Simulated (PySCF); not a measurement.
NMR data simulated for an unnamed compound:

1H NMR (500 MHz, computed): δ 6.66 (d, 1H), 4.33 (m, 1H), 3.61 (s, 3H), 1.98 (m, 1H), 1.06 (d, 6H).

13C{1H} NMR (computed): δ 153.7 (CH), 113.3 (CH), 55.7 (CH3), 34.1 (CH), 27.3 (CH3).

Averaged over atoms made equivalent by symmetry, fast rotation or ring inversion, non-relativistic Hamiltonian, no solvent model, one conformer. Geometry from GFN2-xTB; σ from GIAO-PBE0/pcSseg-1; PySCF.

References, each an isolated molecule treated in the same way: TMS for 1H (31.72 ppm) and 13C (186.93 ppm).

Problem. Which of these does the molecule contain: a vinyl group CH=CH2, a non-aromatic C=C double bond, a (CH3)2CH unit, a methoxy group, an ester, a three-membered ring?

Solution. 
- A vinyl group CH=CH2: no.
- A non-aromatic C=C double bond: yes.
- A (CH3)2CH unit: yes (δC 27.3, 34.1; δH 1.06 (d), 1.98 (m)).
- A methoxy group: yes (δC 55.7; δH 3.61 (s)).
- An ester: no.
- A three-membered ring: no.

The data belong to (E)1-methoxy-3-methyl-1-butene, C$_{6}$H$_{12}$O; they needn't prove each group on their own.

Carbon signals by region: 2 in the sp2 and nitrile region (100–160 ppm), 1 at 50–100 ppm, 2 below 50 ppm.

Shifts are as computed. Against solution values, carbons near 30 ppm lie about +3 ppm off and those near 130 ppm about +5 ppm. Of 1211 compounds with measured shifts, 218 miss one by over three times the rms of a fit or turn the order of signals round; such compounds aren't used in these exercises. Multiplicities follow the n + 1 count of equivalent neighbours, as no J values were calculated; m marks all less simple cases, F and P coupling included.

The PBE0/pcSseg-1 NMR shielding run behind this (19 atoms in its input) took 22 s of wall time on one thread (processor not recorded).
